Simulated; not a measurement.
Isoelectronic series with 75 electrons, each ion in its NIST ground configuration. Calculated with a radial shooting solver on a logarithmic mesh with Libxc functionals: Dirac Kohn-Sham, BLYP, spin-unpolarised, spherical densities, finite nucleus; open shells fill j = l - 1/2 first; Fermi nuclear charge, rms radius of each element as measured or else 0.836 A^(1/3) + 0.57 fm. Total energies (hartree) and orbital eigenvalues (hartree) (* marks an orbital that is empty in some or all of the ions):

ion    configuration  E (hartree)     6p1/2*     6s1/2*      5d5/2      5d3/2      5p3/2
Cf23+  [Xe] 4f14 5d7  -32888.8955  -16.51409  -17.72474  -22.58586  -23.17242  -27.42753
Es24+  [Xe] 4f14 5d7  -33761.4897  -17.69151  -18.95096  -24.11272  -24.74457  -29.12701
Fm25+  [Xe] 4f14 5d7  -34650.0058  -18.90768  -20.21614  -25.68186  -26.36130  -30.87131
Md26+  [Xe] 4f14 5d7  -35555.2844  -20.16300  -21.52088  -27.29313  -28.02255  -32.66038
No27+  [Xe] 4f14 5d7  -36477.4382  -21.45787  -22.86548  -28.94643  -29.72830  -34.49423
Lr28+  [Xe] 4f14 5d7  -37416.3169  -22.79271  -24.25007  -30.64172  -31.47856  -36.37289
Rf29+  [Xe] 4f14 5d7  -38373.3067  -24.16807  -25.67567  -32.37883  -33.27328  -38.29630
Db30+  [Xe] 4f14 5d7  -39348.3472  -25.58444  -27.14250  -34.15773  -35.11247  -40.26451
Sg31+  [Xe] 4f14 5d7  -40341.8766  -27.04239  -28.65109  -35.97834  -36.99617  -42.27755
Bh32+  [Xe] 4f14 5d7  -41354.3586  -28.54254  -30.20201  -37.84059  -38.92437  -44.33546
Hs33+  [Xe] 4f14 5d7  -42386.5626  -30.08556  -31.79603  -39.74442  -40.89711  -46.43824
Mt34+  [Xe] 4f14 5d7  -43437.4140  -31.67198  -33.43272  -41.68985  -42.91451  -48.58608
Ds35+  [Xe] 4f14 5d7  -44509.0777  -33.30272  -35.11379  -43.67675  -44.97651  -50.77891

Cost: 13 timed runs behind this took 0.16 to 0.17 s of wall time each (median 0.16 s), on one thread (processor not recorded).
